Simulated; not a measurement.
The indium ion In4+, configuration [Kr] 4d8 5d1 (not the ground configuration).

Method: Dirac Kohn-Sham, HCTH/407, spin-unpolarised, spherical densities, point nucleus; open shells fill j = l - 1/2 first; computed with a radial shooting solver on a logarithmic mesh with Libxc functionals.

Energy parts (Ry):
part                        energy
total                 -11762.58843
kinetic                12359.27580
electron-nucleus      -28350.40520
Hartree                 4552.19292
exchange-correlation    -323.65195

Orbitals (lengths in bohr, moments of r in powers of bohr; <r^-3> diverges for s and p1/2):
orbital,occ.,eigenvalue (Ry),<r^-3>
1s1/2,2,-2042.479,-
2s1/2,2,-309.9956,-
2p1/2,2,-289.5547,-
2p3/2,4,-274.0549,4020
3s1/2,2,-62.51718,-
3p1/2,2,-54.24864,-
3p3/2,4,-51.43922,742.2
3d3/2,4,-36.79924,116.1
3d5/2,6,-36.22144,108.7
4s1/2,2,-13.13050,-
4p1/2,2,-10.38825,-
4p3/2,4,-9.87912,134.8
4d3/2,4,-5.52669,15.38
4d5/2,4,-5.45177,14.31
5s1/2,0,-3.64047,-
5p1/2,0,-2.94165,-
5p3/2,0,-2.86337,20.83
5d3/2,1,-1.90034,2.028
5d5/2,0,-1.89044,1.907

The highest occupied level is 5d3/2 at -25.855 eV. The configuration is held as typed, so some empty levels lie below it. Summed over all electrons, <r^2> = 30.59 bohr^2, which gives a Langevin (diamagnetic) susceptibility term of -24.2 x 10^-6 cm^3/mol.

Run time: the run behind this took 0.19 s (wall time) on one thread (processor not recorded).
